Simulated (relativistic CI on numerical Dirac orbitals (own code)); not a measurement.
Radial Dirac CI calculation of Lr³⁺.

Command:

```sh
python run_levels.py task.json out
```

Input:

```
atom Lr  Z=103  charge=3  electrons=100
nucleus A=266  rms_radius_fm=5.9465
hamiltonian dirac-coulomb  breit=on  qed=on  c_scale=1
orbitals kli  potential=per-configuration
slater_scale 1
correlation none
mixing on
grid step=0.0125 r_max=80.9
scf mixing=0.4 start=previous max_iterations=150 tolerance=2e-08 node_fill=0.05
configurations
  [Rn] 5f14
  [Rn] 5f13 7s
end
```

Output:

```
SCF 1: [Rn] 5f14
 iter      energy (Ha)   residual   last orbital (Ha)
    1    -37700.389353   1.01e+00     -1.55680
    2    -37704.436327   5.70e-01     -1.94366
    3    -37705.285335   1.91e-01     -2.06595
    4    -37705.434883   4.64e-02     -2.16164
    5    -37705.459793   1.43e-02     -2.19067
    6    -37705.458175   1.21e-03     -2.18460
    7    -37705.458662   4.87e-04     -2.18535
    8    -37705.458633   1.87e-04     -2.18518
    9    -37705.458602   4.54e-06     -2.18505
   10    -37705.458601   1.77e-06     -2.18504
   11    -37705.458601   2.60e-08     -2.18504
   12    -37705.458601   8.55e-10     -2.18504
SCF 2: [Rn] 5f13 7s
 iter      energy (Ha)   residual   last orbital (Ha)
    1    -37704.868036   1.24e-01     -1.20581
    2    -37705.006682   3.17e-02     -1.17915
    3    -37705.005729   2.00e-02     -1.15494
    4    -37705.006061   2.80e-03     -1.11339
    5    -37705.006417   3.39e-04     -1.11306
    6    -37705.006275   2.82e-04     -1.11295
    7    -37705.006325   3.84e-05     -1.11298
    8    -37705.006336   1.17e-05     -1.11299
    9    -37705.006335   5.87e-06     -1.11299
   10    -37705.006334   8.70e-09     -1.11299
orbital energies (Ha): 5p3/2 -11.9369  5d3/2 -7.3967  5d5/2 -6.7720  6s -3.8368  6p1/2 -2.8785  6p3/2 -2.1850  5f5/2 -1.7382  5f7/2 -1.6419
configuration averages (Ha): Dirac-Coulomb, Breit, QED
  5f14                        -37705.458601   57.319101   41.200887
  5f13 7s                     -37705.006334   57.324767   41.203747
levels: no., configuration, term, J, E (cm-1), weight
   1 5f14                   1S   0                0.0  1.00
   2 5f13 7s                3F*  4            91835.8  1.00
   3 5f13 7s                1F*  3            92630.7  0.54
   4 5f13 7s                3F*  2           112711.2  1.00
   5 5f13 7s                3F*  3           113316.0  0.54
lowest total energy -37606.938613 Ha
end: converged
```

Against the reference input this run has: start potential previous. The reference run ends at -37606.938613 Ha with Breit and QED terms. The change (start potential previous) leaves the energy and the levels as they were.

With so few configurations and no correlation, terms lie too far apart (by 10 to 50 % or more near neutrality), their order can be wrong, and levels of other configurations are missing. Levels that differ in their count of f electrons can be misplaced by tens of thousands of cm⁻¹.
